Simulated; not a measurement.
One start relaxed at several levels (unnamed code in def2-TZVP with def2 ECPs; no orbitals frozen; the program runs unrestricted): IrH5, multiplicity 3.

```xyz
6

Ir     0.0055    -0.0439    -0.0591
H      0.0118    -0.0180     1.6715
H      1.7097     0.0236    -0.4200
H     -0.0293     1.7010    -0.3419
H     -1.6871    -0.0005    -0.4005
H     -0.0106    -1.6623    -0.4500
```
Charge 0, spin multiplicity 3.

MP2 started from a stationary point reached with r2SCANh/def2-TZVP with def2 ECPs; CCSD(T) started from a stationary point reached with r2SCANh/def2-TZVP with def2 ECPs. Bonds are judged by distance (1.2 times the sum of covalent radii, 1.32 for bridging hydrogen, 1.5 where pieces are held stiffly; atoms across a flat four-ring of two O, N, S or halogen bridges, and doubly bridged s-block atoms, are not joined).

The multiplicity alone is fixed; the levels may sit in different spatial states.

| level | first stationary point | lowering from it (kcal/mol) | final structure | point group | Ir–H bonds (Å) | lowest mode (cm⁻¹) | rough cost (core-s, shared machine) |
|---|---|---|---|---|---|---|---|
| r2SCANh | minimum | 0.0 | same bonds, five-coordinate with largest angles of 138° and 137° | Cs | 1.522 to 1.620 | 183 | 200 |
| CAM-B3LYP | minimum | 0.0 | same bonds, five-coordinate with largest angles of 129° and 129° | Cs | 1.568 to 1.641 | 281 | 100 |
| MP2 | minimum | 0.0 | same bonds, five-coordinate with largest angles of 135° and 134° | Cs | 1.524 to 1.598 | 116 | 100 (from a pre-relaxed start) |
| CCSD(T) | not tested (no Hessian) | 0.0 | same bonds, five-coordinate with largest angles of 137° and 137° | Cs | 1.528 to 1.618 | - | 2000 (from a pre-relaxed start) |

Spin–orbit coupling is left out, which matters for heavy atoms.
r2SCANh: At this level the state lies 40.4 kcal/mol above the end found at multiplicity 1.
r2SCANh: At the end point <S²> = 2.01.
CAM-B3LYP: At this level the state lies 43.8 kcal/mol above the end found at multiplicity 1.
CAM-B3LYP: At the end point <S²> = 2.00.
MP2: At this level the state lies 43.5 kcal/mol above the end found at multiplicity 1.
MP2, CCSD(T): At the end point <S²> of the reference = 2.03.
CCSD(T): At this level the state lies 44.3 kcal/mol above the end found at multiplicity 1.
CCSD(T): Frozen orbitals beyond the core potentials: 0.
